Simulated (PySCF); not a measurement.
A GIAO shielding run with PySCF (density fitting, scalar relativity only through the core potential, gas phase) on `[NH+]#[C-]->[Ru+2]1234(<-[C-]#[O+])(<-[C-]#[O+])<-[cH]5[cH]->1[cH]->2[cH-]->3[cH]->45`, [C8H6NO2Ru]+:

```
$ OMP_NUM_THREADS=1 python probes_run.py task.json out

{"job": {"kind": "nmr", "xc": "PBE0", "basis": {"default": "pcSseg-1", "Ru": "def2-TZVP"}}, "charge": 1, "multiplicity": 1}
Ru     0.085978     0.231881    -0.434265
C      0.818480    -0.954571     1.310049
C     -0.609879    -0.966202     1.334936
C     -1.072353     0.368629     1.477563
C      0.081657     1.223445     1.570218
C      1.237501     0.406765     1.477356
H      1.468637    -1.825963     1.247555
H     -1.241562    -1.850236     1.246074
H     -2.112801     0.683584     1.549996
H      0.070360     2.302915     1.718909
H      2.269176     0.756040     1.526221
C      1.642620     0.418216    -1.505556
O      2.596486     0.533926    -2.109096
C     -0.784794     1.651684    -1.349409
O     -1.313716     2.518484    -1.855751
C     -0.641598    -1.068889    -1.682120
N     -1.084053    -1.865559    -2.404496
H     -1.466461    -2.547211    -3.040453
```

Hardware: 1 thread of an AMD EPYC, shared host. The job also computes population analyses, field gradients, ring-centre shieldings.

Q: How large is the calculation?

A: 92 electrons, 257 basis functions and 1369 auxiliary functions.

Q: How long does it take, and how much memory does it need?

A: 3.4 min of wall time, with 16 SCF cycles and 5 response iterations; peak memory 1.5 GiB. Times on a shared host scatter by some tens of per cent.

Q: And these other runs on the same molecule and hardware: GIAO shielding at wB97X-D/pcSseg-1 (def2-TZVP on Ru)?

A: wB97X-D/pcSseg-1 (def2-TZVP on Ru): 257 functions, 3.5 min.
